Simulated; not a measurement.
The gradient vanishes at this geometry of C5H10 (point group C1).

```xyz
15

C      0.6213    -0.4587     1.4871
C      1.2316    -0.4349    -0.5101
C     -0.4114     1.4220     0.0564
C     -1.2193    -0.9643    -0.1322
C     -0.0873    -0.0457     0.2995
H      1.2220     0.4187     1.8074
H      2.0446     0.2739    -0.3614
H      1.5742    -1.4535    -0.3302
H      0.8935    -0.3682    -1.5466
H     -0.7027     1.6034    -0.9826
H      0.4432     2.0592     0.2941
H     -1.2481     1.7272     0.6893
H     -0.9378    -2.0078     0.0133
H     -1.4895    -0.8050    -1.1805
H     -2.1057    -0.7697     0.4759
```
Charge 0, spin multiplicity 1.

### Question
A frequency calculation with PBE0-D3(BJ)/def2-TZVP, restricted follows. What does it show?

### Answer
First-order saddle, 204i cm⁻¹. Vibrational wavenumbers (cm⁻¹): 204i, 219, 250, 271, 316, 367 (the lowest ones). The lowest imaginary mode moves mainly H9, H8, H7. Stepping along it and relaxing lowers the energy by 324.1 kJ/mol: it rearranges (lost C2–H8; formed C1–C2, C1–H8), SMILES CC1(C)CC1, and the point group is then C2v (minimum). The finite-difference Hessian keeps the D3 coordination weights fixed. Another start of this set ends 11.63 kJ/mol lower than the final point (C=C(C)CC; C1). At the first point: The multiplicity was held at 1; other spin states were not compared, and one may lie lower.
